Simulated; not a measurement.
Ideal-gas functions of B₃F₂H₃, SMILES `BB(F)BF` at 400 K and 1 bar, from a frequency run at PBE0-D4/def2-TZVP.

Molar mass 73.46 g/mol, point group C1 (symmetry number 1), electronic degeneracy 1, moments of inertia 68.865, 160.802, 208.421 u Å². Harmonic wavenumbers (cm⁻¹, unscaled): 64, 147, 192, 258, 295, 389, 595, 725, 798, 910, 999, 1106, 1163, 1277, 1340, 2555, 2575, 2646.

Use S(trans) = R[1.5 ln M + 2.5 ln T − 1.1517]; rotational temperatures θ = 24.2544 K / I; S(rot) = R[ln(√π/σ · √(T³/θAθBθC)) + 1.5]; for each mode x = 1.438777 ν̃/T, S = R[x/(eˣ − 1) − ln(1 − e⁻ˣ)] and H = RT x/(eˣ − 1); 1 cm⁻¹ = 0.0119627 kJ/mol; R = 8.31446 J/(mol·K).

Task: By hand: the entropy, in J/(mol·K).

Result: Translation 168.6. Rotation: θ = 0.3522, 0.1508, 0.1164 K, giving 113.1. Vibration, mode by mode: 20.54, 13.71, 11.56, 9.23, 8.20, 6.17, 3.41, 2.36, 1.92, 1.39, 1.08, 0.79, 0.67, 0.47, 0.39, 0.01, 0.01, 0.01, in all 81.9. Electronic 0.0. Sum 363.6 J/(mol·K).

Task: By hand: H − E and G − E in kJ/mol, counted from the electronic energy.

Result: Zero-point energy ½ × 18034 × 0.0119627 = 107.9; thermal vibration 16.9; translation, rotation and pV give 4 RT = 13.3. H − E = 138.1 kJ/mol, and G − E = 138.1 − 400 × 363.6/1000 = -7.3 kJ/mol.

Vibration gives 23 % of the entropy, 34.3 J/(mol·K) of it from the modes under 150 cm⁻¹: soft modes count most, and the harmonic formula is weakest for them. The sum counts one conformer and one mirror image; others add a mixing term.

Wall times of runs on this molecule (8 atoms): PBE0-D4/def2-TZVP relaxation, 42 s; PBE0-D4/def2-TZVP vibrational analysis, 1.9 min. They ran on 2 threads of Arm Neoverse V1. The hosts were shared, and the program was a development build.
